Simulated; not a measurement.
Consider the substitution at a C–Al bond: `C=[CH][AlH][OH]` + `BNC` → `BN(C)C=C` + `[OH][AlH2]`.

Computed with an electronic-structure code on PBE0-D4/def2-TZVP structures; ΔE is electronic, products minus reactants. CCSD(T)/CBS is the MP2 limit (def2-TZVPP, def2-QZVPP) plus CCSD(T) − MP2 in def2-TZVPP, frozen cores. This one scheme is used for every species. Functionals use def2-TZVPP. B3LYP here is the variant with VWN-RPA as its local correlation; programs differ in this. One conformer a species, not always the lowest.

```tsv
level	ΔE (kJ/mol)	difference from CCSD(T)/CBS
LDA (SPW92)	15.0	-21.8
revPBE-D4	26.9	-9.9
B3LYP-D4	33.9	-2.9
PBE	34.1	-2.7
r2SCAN	34.2	-2.6
PBE0	34.9	-1.9
r2SCAN0	34.9	-1.9
CAM-B3LYP	35.7	-1.1
CCSD(T)/def2-SVP	28.6	-8.2
HF/CBS(def2)	42.1	5.3
CCSD(T)/CBS	36.8	0
```

Largest T1 diagnostic among the species: 0.013.

In def2-TZVPP, CCSD(T) changes the Hartree–Fock value by −6.6 kJ/mol (the triples alone add −2.1 kJ/mol) and MP2 changes it by −9.7 kJ/mol. The D4 term adds −5.4 kJ/mol with B3LYP and −2.9 kJ/mol with PBE0; it sums over pairs of atoms, weighted by their polarisabilities, and B3LYP, whose exchange is more repulsive, gets the larger term. Leaving LDA and LC-ωPBE aside and taking each functional with its dispersion term where it has one, the values, not all of them listed here, spread over 11.7 kJ/mol, from B97M-V to B2PLYP. LDA lies −19.1 kJ/mol from PBE without D4.

CCSD(T)/CBS has its own doubt, a few kJ/mol and more with outer-core shells, so smaller differences from it don't rank the levels.

Wall times of runs on species here (5 to 13 atoms): LC-wPBE/def2-TZVPP single point (3 runs), 0.85 to 11 s each; CCSD(T)/def2-SVP single point (4 runs), 0.51 to 14 s each; PBE0-D4/def2-TZVP relaxation (4 runs), 2.9 to 96 s each; PBE0-D4/def2-TZVP vibrational analysis (4 runs), 22 s to 6.6 min each. They ran on 2 to 4 threads of various AMD EPYC, Arm Neoverse and Intel Xeon processors (where recorded). Some hosts were shared with other jobs. The program was a development build.
